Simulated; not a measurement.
Species: Sb I. Configuration: [Kr] 4d10 5s2 5p3.

All-electron calculation, Dirac Kohn-Sham, BLYP, spin-unpolarised, spherical densities, point nucleus; open shells fill j = l - 1/2 first. Program: a radial shooting solver on a logarithmic mesh with Libxc functionals.

Energy parts (hartree):
part                        energy
total                  -6484.16336
kinetic                 6842.92761
electron-nucleus      -15745.49297
Hartree                 2589.65727
exchange-correlation    -171.25527

Orbitals (lengths in bohr, moments of r in powers of bohr; r(max) is where P^2 peaks):
orbital  occ.  eigenvalue (hartree)      <r>   r(max)
1s1/2       2             -1113.111  0.02842  0.01834
2s1/2       2             -169.3169   0.1222   0.1038
2p1/2       2             -158.4125   0.1032  0.07982
2p3/2       4             -149.1538   0.1087  0.08443
3s1/2       2             -33.17348   0.3303   0.3001
3p1/2       2             -28.71659   0.3209   0.2865
3p3/2       4             -27.00865   0.3322   0.2969
3d3/2       4             -19.13531   0.3034   0.2425
3d5/2       6             -18.78031   0.3070   0.2454
4s1/2       2              -5.44419   0.7906   0.7227
4p1/2       2              -3.93687   0.8324   0.7456
4p3/2       4              -3.62007   0.8617   0.7701
4d3/2       4              -1.23952    1.024   0.8415
4d5/2       6              -1.19377    1.037   0.8507
5s1/2       2              -0.46111    2.227    1.891
5p1/2       2              -0.18314    2.848    2.267
5p3/2       1              -0.16091    3.000    2.374

The highest occupied level is 5p3/2 at -4.379 eV. For comparison, the ionisation energy in NIST's Atomic Spectra Database is 8.608 eV (measured). In exact Kohn-Sham theory the highest level is minus the ionisation energy, but local and semilocal functionals leave it too shallow, through self-interaction and a potential that decays too fast; potentials with the right tail come closer.

Beside tabulated values, note that spin-unpolarised runs miss the spin-polarisation part of the exchange energy of open shells.

The run behind this took 0.11 s (wall time) on one thread (processor not recorded).
